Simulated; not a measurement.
`BSBS` + `C[SiH2][SiH2]S` → `SBS` + `BS[SiH2][SiH2]C`  (redistribution)

Isolated molecules relaxed with PBE0-D4/def2-TZVP; ΔE leaves out vibrations. CBS: MP2 limit from def2 TZ/QZ plus the TZ coupled-cluster correction, frozen cores. DFT in def2-TZVPP. B3LYP here is the variant with VWN-RPA as its local correlation; programs differ in this. Each species was taken in one conformer, which may not be the lowest.

```tsv
level	ΔE (kJ/mol)	difference from CCSD(T)/CBS
B3LYP-D4	-18.1	-2.1
ωB97M-V	-17.1	-1.1
B2PLYP	-15.5	0.5
PBE	-17.6	-1.6
r2SCAN	-18.0	-2.0
B3LYP	-14.8	1.2
HF/def2-TZVPP	-10.2	5.8
CCSD(T)/def2-TZVPP	-16.8	-0.8
HF/def2-QZVPP	-9.8	6.2
MP2/def2-QZVPP	-16.0	0.0
CCSD(T)/CBS	-16.0	0
```

Largest T1 diagnostic among the species: 0.015.

In def2-TZVPP, CCSD(T) changes the Hartree–Fock value by −6.6 kJ/mol (the triples alone add −1.2 kJ/mol) and MP2 changes it by −6.4 kJ/mol. The D4 term adds −3.3 kJ/mol with B3LYP and −1.9 kJ/mol with PBE0; it sums over pairs of atoms, weighted by their polarisabilities, and B3LYP, whose exchange is more repulsive, gets the larger term.

CCSD(T)/CBS has its own doubt, a few kJ/mol and more with outer-core shells, so smaller differences from it don't rank the levels.

Wall times of runs on species here (6 to 14 atoms): PBE0-D4/def2-TZVPP single point (4 runs), 2.1 to 3.7 s each; PBE0-D4/def2-TZVP vibrational analysis (3 runs), 46 s to 2.6 min each. They ran on 2 to 4 threads of various AMD EPYC, Arm Neoverse and Intel Xeon processors (where recorded). Some hosts were shared, and the program was a development build.
